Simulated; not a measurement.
The same redistribution along the group F, Cl, Br.

Computed with an electronic-structure code on PBE0-D4/def2-TZVP structures; ΔE is electronic, products minus reactants. CCSD(T)/CBS is the MP2 limit (def2-TZVPP, def2-QZVPP) plus CCSD(T) − MP2 in def2-TZVPP, frozen cores. This one scheme is used for every species. DFT in def2-TZVPP. For Br outer-core shells are correlated without core-valence functions, which leaves a few kJ/mol of doubt a bond. Scalar relativity is left out up to krypton. One conformer a species, not always the lowest.

| reaction | HF/CBS(def2) (kJ/mol) | ωB97M-V (kJ/mol) | CCSD(T)/CBS(def2) (kJ/mol) |
| --- | --- | --- | --- |
| `NB(F)S` + `C[O][Al]([OH])[OH]` → `COB(F)S` + `[NH2][Al]([OH])[OH]` | 22 | 21 | 19 |
| `NB(S)Cl` + `C[O][Al]([OH])[OH]` → `COB(S)Cl` + `[NH2][Al]([OH])[OH]` | 28 | 23 | 22 |
| `NB(S)Br` + `C[O][Al]([OH])[OH]` → `COB(S)Br` + `[NH2][Al]([OH])[OH]` | 35 | 29 | 27 |

Largest T1 diagnostic: 0.012, for `COB(F)S`.

Wall-clock times of runs on species here: PBE0-D4/def2-TZVP vibrational analysis (4 runs), 61 s to 3 min each. They ran on 2 to 4 threads of AMD EPYC 7R13 or Arm Neoverse V1 (where recorded). Some shared hosts; development build.
